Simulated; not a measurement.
Molecular dynamics of C3H8AlBSi

The input (input.yaml):

```yaml
crystal:
  periodic: [false, false, false]
  atoms:
    - { symbol: B, position_ang: [-0.503728, -3.216727, 0.133996] }
    - { symbol: Al, position_ang: [-0.381658, -1.222797, 0.276935] }
    - { symbol: C, position_ang: [1.050716, 0.0458, 0.605894] }
    - { symbol: C, position_ang: [0.32076, 1.238394, -0.0764] }
    - { symbol: C, position_ang: [0.938051, 2.194744, -0.782413] }
    - { symbol: Si, position_ang: [-1.513226, 0.743865, -0.01692] }
    - { symbol: H, position_ang: [-0.762723, -3.900848, 1.054819] }
    - { symbol: H, position_ang: [-0.348478, -3.794132, -0.878152] }
    - { symbol: H, position_ang: [1.107524, 0.235471, 1.693904] }
    - { symbol: H, position_ang: [2.08266, -0.095755, 0.253422] }
    - { symbol: H, position_ang: [0.387178, 2.972924, -1.324545] }
    - { symbol: H, position_ang: [2.030943, 2.253719, -0.863302] }
    - { symbol: H, position_ang: [-2.256451, 1.177359, -1.186075] }
    - { symbol: H, position_ang: [-2.164567, 1.338784, 1.137636] }
basis:
  gaussian: { orbitals: STO-3G }
hamiltonian:
  xc: r2scan
  dispersion: d4
md:
  timestep: 0.5
  n_steps: 181
  ensemble: nve
  temperature: 300.0
  initial_velocities: maxwell_boltzmann
  seed: 642000
scf:
  lower_state_search: "off"
```

Command:

```bash
$ dft run input.yaml --threads 1 --pin off --max-ram 2048MiB --backend cpu --events-out ev --progress --plain --runs-dir out
```

It starts from a relaxed structure.

Output, in part (one step line in 4, the closing report, with atoms numbered from 0):

```
md step     0: t =     0.00 fs  T =   300.0 K  F+E_penalty+E_count = -18169.00965771 eV  E_kin = 0.465336 eV  conserved = -18168.54432171 eV  (14 SCF iters)
md step     4: t =     2.00 fs  T =   163.6 K  F+E_penalty+E_count = -18168.79335185 eV  E_kin = 0.253771 eV  conserved = -18168.53958098 eV  (19 SCF iters)
md step     8: t =     4.00 fs  T =   186.9 K  F+E_penalty+E_count = -18168.83270459 eV  E_kin = 0.289981 eV  conserved = -18168.54272371 eV  (19 SCF iters)
md step    12: t =     6.00 fs  T =   142.9 K  F+E_penalty+E_count = -18168.76343586 eV  E_kin = 0.221685 eV  conserved = -18168.54175075 eV  (20 SCF iters)
md step    16: t =     8.00 fs  T =    75.4 K  F+E_penalty+E_count = -18168.65690671 eV  E_kin = 0.116976 eV  conserved = -18168.53993094 eV  (13 SCF iters)
md step    20: t =    10.00 fs  T =   172.5 K  F+E_penalty+E_count = -18168.81108739 eV  E_kin = 0.267629 eV  conserved = -18168.54345803 eV  (19 SCF iters)
md step    24: t =    12.00 fs  T =   132.1 K  F+E_penalty+E_count = -18168.74513026 eV  E_kin = 0.204925 eV  conserved = -18168.54020498 eV  (13 SCF iters)
md step    28: t =    14.00 fs  T =   180.5 K  F+E_penalty+E_count = -18168.82265175 eV  E_kin = 0.279938 eV  conserved = -18168.54271365 eV  (19 SCF iters)
md step    32: t =    16.00 fs  T =   144.7 K  F+E_penalty+E_count = -18168.76567983 eV  E_kin = 0.224426 eV  conserved = -18168.54125343 eV  (19 SCF iters)
md step    36: t =    18.00 fs  T =   120.8 K  F+E_penalty+E_count = -18168.72849987 eV  E_kin = 0.187314 eV  conserved = -18168.54118617 eV  (13 SCF iters)
md step    40: t =    20.00 fs  T =   134.4 K  F+E_penalty+E_count = -18168.75097346 eV  E_kin = 0.208499 eV  conserved = -18168.54247458 eV  (20 SCF iters)
md step    44: t =    22.00 fs  T =   101.3 K  F+E_penalty+E_count = -18168.69763943 eV  E_kin = 0.157129 eV  conserved = -18168.54051068 eV  (13 SCF iters)
md step    48: t =    24.00 fs  T =   157.8 K  F+E_penalty+E_count = -18168.78733775 eV  E_kin = 0.244788 eV  conserved = -18168.54254969 eV  (20 SCF iters)
md step    52: t =    26.00 fs  T =   135.1 K  F+E_penalty+E_count = -18168.75047744 eV  E_kin = 0.209518 eV  conserved = -18168.54095973 eV  (14 SCF iters)
md step    56: t =    28.00 fs  T =   163.9 K  F+E_penalty+E_count = -18168.79595728 eV  E_kin = 0.254265 eV  conserved = -18168.54169206 eV  (19 SCF iters)
md step    60: t =    30.00 fs  T =   164.1 K  F+E_penalty+E_count = -18168.79689571 eV  E_kin = 0.254564 eV  conserved = -18168.54233200 eV  (20 SCF iters)
md step    64: t =    32.00 fs  T =   123.9 K  F+E_penalty+E_count = -18168.73306516 eV  E_kin = 0.192226 eV  conserved = -18168.54083911 eV  (13 SCF iters)
md step    68: t =    34.00 fs  T =   161.2 K  F+E_penalty+E_count = -18168.79257562 eV  E_kin = 0.250065 eV  conserved = -18168.54251015 eV  (19 SCF iters)
md step    72: t =    36.00 fs  T =   114.3 K  F+E_penalty+E_count = -18168.71786306 eV  E_kin = 0.177241 eV  conserved = -18168.54062181 eV  (14 SCF iters)
md step    76: t =    38.00 fs  T =   171.1 K  F+E_penalty+E_count = -18168.80716205 eV  E_kin = 0.265426 eV  conserved = -18168.54173586 eV  (19 SCF iters)
md step    80: t =    40.00 fs  T =   191.5 K  F+E_penalty+E_count = -18168.83951186 eV  E_kin = 0.296972 eV  conserved = -18168.54253974 eV  (19 SCF iters)
md step    84: t =    42.00 fs  T =   144.3 K  F+E_penalty+E_count = -18168.76448952 eV  E_kin = 0.223846 eV  conserved = -18168.54064381 eV  (13 SCF iters)
md step    88: t =    44.00 fs  T =   197.0 K  F+E_penalty+E_count = -18168.84848697 eV  E_kin = 0.305646 eV  conserved = -18168.54284105 eV  (20 SCF iters)
md step    92: t =    46.00 fs  T =   128.9 K  F+E_penalty+E_count = -18168.74069865 eV  E_kin = 0.199900 eV  conserved = -18168.54079836 eV  (13 SCF iters)
md step    96: t =    48.00 fs  T =   141.8 K  F+E_penalty+E_count = -18168.76118180 eV  E_kin = 0.219980 eV  conserved = -18168.54120199 eV  (12 SCF iters)
md step   100: t =    50.00 fs  T =   187.3 K  F+E_penalty+E_count = -18168.83306918 eV  E_kin = 0.290477 eV  conserved = -18168.54259196 eV  (19 SCF iters)
md step   104: t =    52.00 fs  T =   142.8 K  F+E_penalty+E_count = -18168.76229471 eV  E_kin = 0.221469 eV  conserved = -18168.54082573 eV  (19 SCF iters)
md step   108: t =    54.00 fs  T =   172.5 K  F+E_penalty+E_count = -18168.81005512 eV  E_kin = 0.267518 eV  conserved = -18168.54253736 eV  (19 SCF iters)
md step   112: t =    56.00 fs  T =   121.1 K  F+E_penalty+E_count = -18168.72878785 eV  E_kin = 0.187777 eV  conserved = -18168.54101091 eV  (13 SCF iters)
md step   116: t =    58.00 fs  T =   120.7 K  F+E_penalty+E_count = -18168.72859057 eV  E_kin = 0.187228 eV  conserved = -18168.54136281 eV  (14 SCF iters)
md step   120: t =    60.00 fs  T =   147.3 K  F+E_penalty+E_count = -18168.77055318 eV  E_kin = 0.228452 eV  conserved = -18168.54210117 eV  (19 SCF iters)
md step   124: t =    62.00 fs  T =   128.1 K  F+E_penalty+E_count = -18168.73969207 eV  E_kin = 0.198659 eV  conserved = -18168.54103323 eV  (13 SCF iters)
md step   128: t =    64.00 fs  T =   175.0 K  F+E_penalty+E_count = -18168.81405529 eV  E_kin = 0.271447 eV  conserved = -18168.54260847 eV  (19 SCF iters)
md step   132: t =    66.00 fs  T =   129.7 K  F+E_penalty+E_count = -18168.74235735 eV  E_kin = 0.201223 eV  conserved = -18168.54113483 eV  (12 SCF iters)
md step   136: t =    68.00 fs  T =   129.4 K  F+E_penalty+E_count = -18168.74192115 eV  E_kin = 0.200730 eV  conserved = -18168.54119102 eV  (19 SCF iters)
md step   140: t =    70.00 fs  T =   172.6 K  F+E_penalty+E_count = -18168.81032551 eV  E_kin = 0.267741 eV  conserved = -18168.54258467 eV  (19 SCF iters)
md step   144: t =    72.00 fs  T =   122.1 K  F+E_penalty+E_count = -18168.72994346 eV  E_kin = 0.189448 eV  conserved = -18168.54049594 eV  (12 SCF iters)
md step   148: t =    74.00 fs  T =   186.3 K  F+E_penalty+E_count = -18168.83148204 eV  E_kin = 0.288999 eV  conserved = -18168.54248257 eV  (19 SCF iters)
md step   152: t =    76.00 fs  T =   179.7 K  F+E_penalty+E_count = -18168.82047258 eV  E_kin = 0.278733 eV  conserved = -18168.54173944 eV  (19 SCF iters)
md step   156: t =    78.00 fs  T =   148.6 K  F+E_penalty+E_count = -18168.77129418 eV  E_kin = 0.230486 eV  conserved = -18168.54080846 eV  (19 SCF iters)
md step   160: t =    80.00 fs  T =   184.6 K  F+E_penalty+E_count = -18168.82919387 eV  E_kin = 0.286380 eV  conserved = -18168.54281350 eV  (19 SCF iters)
md step   164: t =    82.00 fs  T =   119.4 K  F+E_penalty+E_count = -18168.72573950 eV  E_kin = 0.185246 eV  conserved = -18168.54049370 eV  (13 SCF iters)
md step   168: t =    84.00 fs  T =   145.2 K  F+E_penalty+E_count = -18168.76750710 eV  E_kin = 0.225171 eV  conserved = -18168.54233605 eV  (19 SCF iters)
md step   172: t =    86.00 fs  T =   133.9 K  F+E_penalty+E_count = -18168.74887809 eV  E_kin = 0.207681 eV  conserved = -18168.54119699 eV  (14 SCF iters)
md step   176: t =    88.00 fs  T =   149.0 K  F+E_penalty+E_count = -18168.77253717 eV  E_kin = 0.231140 eV  conserved = -18168.54139757 eV  (19 SCF iters)
md step   180: t =    90.00 fs  T =   175.4 K  F+E_penalty+E_count = -18168.81474964 eV  E_kin = 0.272113 eV  conserved = -18168.54263639 eV  (19 SCF iters)
md step   181: t =    90.50 fs  T =   165.6 K  F+E_penalty+E_count = -18168.79932797 eV  E_kin = 0.256910 eV  conserved = -18168.54241801 eV  (19 SCF iters)
Total energy: -18168.79933625 eV, -667.6910603527 hartree
Atom 0 at    -0.592086    -3.247560     0.215968 Å, force     0.544723     0.216102    -1.717176 eV/Å
Atom 1 at    -0.353451    -1.253707     0.259616 Å, force    -0.041631     0.686729     0.345893 eV/Å
Atom 2 at     1.092579     0.058987     0.521464 Å, force    -0.422173    -0.573140     1.225171 eV/Å
Atom 3 at     0.324903     1.262828    -0.015053 Å, force    -0.349592     0.403933    -1.045432 eV/Å
Atom 4 at     0.889251     2.246938    -0.723157 Å, force    -0.248114    -0.733890     0.781095 eV/Å
Atom 5 at    -1.493526     0.746912    -0.037477 Å, force    -0.182077    -0.685727     0.873257 eV/Å
Atom 6 at    -0.924905    -3.922978     1.075772 Å, force    -0.299541    -0.471377     0.939448 eV/Å
Atom 7 at    -0.432757    -3.843641    -0.818395 Å, force    -0.120549     0.422194     0.653042 eV/Å
Atom 8 at     1.221099     0.238933     1.615057 Å, force     0.051225    -0.418364    -0.228391 eV/Å
Atom 9 at     2.088695    -0.053222     0.103069 Å, force     0.521555    -0.016141    -0.229514 eV/Å
Atom 10 at     0.318157     2.994243    -1.215867 Å, force    -0.868836     1.116824    -0.601096 eV/Å
Atom 11 at     1.947311     2.364981    -0.813454 Å, force     1.267946    -0.018529    -0.170215 eV/Å
Atom 12 at    -2.118435     1.002514    -1.293793 Å, force    -0.215752     0.316953    -0.638051 eV/Å
Atom 13 at    -2.346129     1.409611     0.961548 Å, force     0.362817    -0.245566    -0.188030 eV/Å
Dipole moment:    -0.118235    -0.386691     0.086449 e Å
```

All steps were run. The conserved energy stayed within 0.36 meV per atom of its start (net change 0.14 meV per atom), so the integration is sound. The temperature averaged 0.50 of the 300 K drawn at the start: a run that starts near a minimum puts about half its kinetic energy into the potential. A run of 0.09 ps of so small a system gives no equilibrium averages. Limits of this set-up: minimal basis.

The same pairs are bonded in the first frame and the last. Pairs count as bonded within 1.25 times the sum of covalent radii (0.12 Å more for H–H).

Last frame:

```xyz
14
Properties=species:S:1:pos:R:3
B -0.592 -3.248 0.216
Al -0.353 -1.254 0.260
C 1.093 0.059 0.521
C 0.325 1.263 -0.015
C 0.889 2.247 -0.723
Si -1.494 0.747 -0.037
H -0.925 -3.923 1.076
H -0.433 -3.844 -0.818
H 1.221 0.239 1.615
H 2.089 -0.053 0.103
H 0.318 2.994 -1.216
H 1.947 2.365 -0.814
H -2.118 1.002 -1.294
H -2.346 1.410 0.962
```

Time of the run: 9.4 min on 1 thread of Arm Neoverse V2, with other jobs on the host, peak memory 0.1 GiB.
